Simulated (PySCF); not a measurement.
The dipole of `C#C/C(=C/C#N)C(=C)C[SiH3]` from its density and from atomic charges.

Coordinates (GFN2-xTB, Å) and charges (e) from the PBE0/pcSseg-1 density (PySCF):

```tsv
atom	x	y	z	Mulliken	IAO	Hirshfeld	ESP-fitted
C1	1.959	1.731	-2.324	-0.3343	-0.2074	-0.0790	-0.3694
C2	1.477	0.979	-1.521	+0.3781	-0.0231	-0.0283	-0.0227
C3	0.959	0.097	-0.538	-0.1647	+0.0317	+0.0405	+0.2270
C4	1.834	-0.298	0.419	-0.0383	-0.2018	-0.0254	-0.4939
C5	1.627	-1.176	1.486	+0.0836	+0.1359	+0.0870	+0.5234
N6	1.566	-1.892	2.385	-0.2444	-0.2406	-0.2040	-0.4875
C7	-0.446	-0.292	-0.673	-0.3534	+0.0172	+0.0105	+0.0647
C8	-1.094	-0.024	-1.812	-0.0093	-0.2978	-0.0826	-0.4745
C9	-1.140	-0.936	0.477	-0.4158	-0.5401	-0.1569	-0.2760
Si10	-1.571	0.339	1.839	+0.5288	+0.6129	+0.3125	+0.3987
H11	2.364	2.388	-3.036	+0.0533	+0.2101	+0.1012	+0.3035
H12	2.851	0.077	0.372	+0.1498	+0.1985	+0.0705	+0.2471
H13	-0.616	0.461	-2.645	+0.1379	+0.1635	+0.0423	+0.2065
H14	-2.126	-0.302	-1.942	+0.1124	+0.1564	+0.0545	+0.2109
H15	-2.064	-1.393	0.121	+0.1483	+0.1586	+0.0502	+0.1155
H16	-0.530	-1.731	0.902	+0.1925	+0.1693	+0.0369	+0.1125
H17	-2.366	1.401	1.216	-0.0809	-0.1187	-0.0800	-0.0994
H18	-0.350	0.924	2.393	-0.0646	-0.1122	-0.0779	-0.0868
H19	-2.343	-0.344	2.873	-0.0791	-0.1122	-0.0720	-0.0996
```

Task: Form Σ q r in debye for every column and set it beside the full dipole.

Result: The full density gives (-0.60, 2.11, -3.31) D, 3.97 D in size; dipole vectors point from the negative to the positive end.

| scheme | μx | μy | μz | size (D) | share of the full size (%) | angle to the full dipole (°) |
| --- | --- | --- | --- | --- | --- | --- |
| Mulliken | -2.59 | 1.47 | -0.64 | 3.05 | 77 | 56 |
| IAO | -0.81 | 2.36 | -2.03 | 3.22 | 81 | 18 |
| Hirshfeld | -0.23 | 1.63 | -2.26 | 2.80 | 70 | 5 |
| ESP-fitted | -0.63 | 2.09 | -3.30 | 3.96 | 100 | 0 |

Task: Which set comes closest?

Result: Length of the difference vector: ESP-fitted 0.04 D, Hirshfeld 1.21 D, IAO 1.32 D, Mulliken 3.39 D. Closest: ESP-fitted. 

Task: What is left for the Hirshfeld atoms' own dipoles?

Result: The shares of the density sum to the whole, so what Σ q r misses lies in dipoles about the nuclei. The atomic dipoles sum to (-0.60, 2.11, -3.31) − (-0.23, 1.63, -2.26) = (-0.37, 0.48, -1.05) D, 1.21 D in size.

Task: With the origin at the mean of the coordinates, (-0.001, 0.000, 0.000) Å, which are the largest single terms, by size, of the IAO dipole along the direction of the full one?

Result: N6 +3.73, H11 +3.47, Si10 -3.29, C1 -2.55, C8 -2.38 D; all 19 atoms together +3.07 D. The single terms depend on the origin, their sum doesn't.

Task: Give the size of the full dipole in other units.

Result: 3.97 D = 1.562 au = 0.826 e·Å = 13.24 × 10⁻³⁰ C·m.

Geometry: GFN2-xTB, one conformer, isolated molecule.

The values belong to the conformer `[CH:1]#[C:2]/[C:3](=[CH:4]/[C:5]#[N:6])[C:7](=[CH2:8])[CH2:9][SiH3:10]`: C2–C3–C7–C8 13°, C3–C7–C9–Si10 75°.

Timing: the PBE0/pcSseg-1 NMR shielding run behind this (19 atoms in its input) needed 1.7 min of wall time on one thread of Arm Neoverse N1, with a peak memory of 0.98 GiB. The host was shared with other jobs, which can slow a run.
